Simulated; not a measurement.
Coulomb parameter of the 6d shell of the dubnium ion Db3+ in the model configuration [Rn] 5f14 6d0.5 7s1.5, as a second difference U = [E(n + 0.5) + E(n - 0.5) - 2 E(n)] / (0.5)^2 with all orbitals relaxed. "Bare": the charge of the atom changes with n. "Screened": the 7s shell takes up the change at fixed total charge, which measures U(6d,6d) + U(7s,7s) - 2 U(6d,7s). Calculated with a radial shooting solver on a logarithmic mesh with Libxc functionals: scalar-relativistic Kohn-Sham, PBE, spin-unpolarised, spherical densities, finite nucleus; Fermi nuclear charge, rms radius 5.96 fm (estimated from 0.836 A^(1/3) + 0.57 fm).

case                   configuration  E - E(n) (eV)
start          [Rn] 5f14 6d0.5 7s1.5          0.000
bare +0.5        [Rn] 5f14 6d1 7s1.5        -13.379
bare -0.5            [Rn] 5f14 7s1.5         16.030
screened +0.5      [Rn] 5f14 6d1 7s1          0.312
screened -0.5          [Rn] 5f14 7s2         -0.213

U(bare) = 10.605 eV, U(screened by 7s) = 0.395 eV, against the Slater integral F0(6d,6d) = 12.197 eV with frozen orbitals.

Run times: 5 timed runs behind this needed 0.24 to 0.25 s of wall time each (median 0.25 s), on one thread (processor not recorded).
